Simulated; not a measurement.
## Worked example: Sn(CH3)4 + SiH3Cl → Sn(CH3)3Cl + SiH3(CH3)

Species: Sn(CH3)4 (tetramethyltin), singlet; SiH3Cl (chlorosilane) `[SiH3]Cl`, singlet; Sn(CH3)3Cl, singlet; SiH3(CH3) (methylsilane), singlet. The partners trade CH3 for Cl: Sn–CH3 and Si–Cl bonds give way to Sn–Cl and Si–CH3.

Shapes, held fixed at every level: PBE0-D4/def2-TZVP. Programs: an electronic-structure code. Electronic energies: no zero-point or thermal term.

At CCSD(T)/def2-TZVPP; 1 Eh = 2625.50 kJ/mol:

```
   species  energy (Eh)
  Sn(CH3)4  -373.022028
    SiH3Cl  -750.619512
Sn(CH3)3Cl  -792.964351
 SiH3(CH3)  -330.690236
```

Q: Work out ΔE of the reaction at this level.

A: 
1. Products less reactants: (-792.964351) + (-330.690236) − [(-373.022028) + (-750.619512)] = -0.013047 Eh = -34.3 kJ/mol.

Other levels give -45.0 (CCSD/def2-SVP) to -32.3 kJ/mol (MP2/def2-TZVPP). No measured value is set beside it here. For atoms past krypton def2 sets carry core potentials with scalar relativity. Outer-core shells of Sn are correlated in most correlated rows, in sets that cover them unevenly.

Timing: 23 timed runs behind this (inputs of 5 to 17 atoms) took 0.35 s to 2.7 min of wall time each (median 4.4 s), on 2 to 4 threads of AMD EPYC 7R13 or Arm Neoverse V2 (where recorded), plus one NVIDIA H100 GPU for 11 of the runs. Some hosts and some GPUs were shared, and the program was a development build.
